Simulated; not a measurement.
Cost and result up the ladder for fac-Ir(salicylaldiminate)3 (C₂₁H₁₈IrN₃O₃) (46 atoms). Charge 0, multiplicity 1. Geometry: PBE-D4/def2-SVP.

```xyz
46

C     0.287    0.891    2.683
C     0.681    0.464    3.992
C     0.833    1.360    5.039
C     0.603    2.749    4.854
C     0.225    3.199    3.599
C     0.054    2.313    2.492
C    -0.324    2.900    1.243
C    -0.998   -2.637   -0.327
C    -0.597   -3.982   -0.615
C    -1.475   -5.048   -0.490
C    -2.815   -4.848   -0.068
C    -3.237   -3.561    0.223
C    -2.369   -2.431    0.107
C    -2.916   -1.155    0.451
C     2.071    0.768   -1.786
C     3.489    0.942   -1.883
C     4.115    1.179   -3.097
C     3.370    1.258   -4.302
C     1.996    1.091   -4.248
C     1.307    0.846   -3.020
C    -0.111    0.674   -3.095
Ir   -0.406    0.295   -0.169
N    -0.563    2.266    0.116
N    -2.304    0.007    0.384
N    -0.933    0.473   -2.088
O     0.172   -0.026    1.767
O    -0.101   -1.705   -0.474
O     1.578    0.548   -0.602
H     0.861   -0.613    4.123
H     1.139    0.986    6.029
H     0.729    3.453    5.689
H     0.048    4.274    3.431
H    -0.422    4.003    1.232
H    -0.786    2.870   -0.684
H     0.445   -4.126   -0.936
H    -1.122   -6.066   -0.720
H    -3.504   -5.700    0.031
H    -4.272   -3.384    0.558
H    -3.963   -1.153    0.810
H    -2.856    0.809    0.711
H     4.057    0.873   -0.944
H     5.210    1.305   -3.123
H     3.875    1.444   -5.261
H     1.398    1.142   -5.173
H    -0.555    0.715   -4.108
H    -1.917    0.337   -2.350
```

The program on 4 threads of AMD EPYC 7R13 on a shared host and a share (37 GiB) of an NVIDIA H100 80GB HBM3. Times are rough, and most runs start from the orbitals of an earlier one. No level here is sound enough to serve as a yardstick. Binding counts from free atoms at the same level (C triplet, Ir quartet, N quartet, O triplet, H doublet; other spins of the atoms weren't run), without zero-point energy or a counterpoise term.

In the def2 sets Ir takes a core potential; there is no spin–orbit coupling. LC-ωPBE has ω = 0.4 bohr⁻¹. Single mean-field runs in def2-SVP, def2-TZVP are fitted with def2-universal-jkfit. No other spin state of charge 0 was run. Another isomer (singlet) lies 0.09 eV lower at PBE0-D4/def2-TZVP; other spin states weren't run for this one.

Run but left out: MP2/def2-SVP (restricted singlet, unstable towards broken spin symmetry).

```
                         level  functions  binding energy per atom (eV)                        remarks
             LC-ωPBE/def2-TZVP        985                          5.09  restricted SCF unstable in HF
PBE-D4/def2-TZVP (with forces)        985                          5.34  restricted SCF unstable in HF
           r2SCAN-D4/def2-TZVP        985                          5.14  restricted SCF unstable in HF
               PBE-D4/def2-SVP        500                          5.43  restricted SCF unstable in HF
              PBE0-D4/def2-SVP        500                          5.26  restricted SCF unstable in HF
             PBE0-D4/def2-TZVP        985                          5.18  restricted SCF unstable in HF
```

Question: Estimate how long each takes.

Answer: PBE-D4/def2-SVP 4.4 s; PBE0-D4/def2-SVP 4.7 s; LC-ωPBE/def2-TZVP 10 s; r2SCAN-D4/def2-TZVP 11 s; PBE-D4/def2-TZVP (with forces) 13 s; PBE0-D4/def2-TZVP 14 s. On shared hardware such times vary by a factor of up to 3.
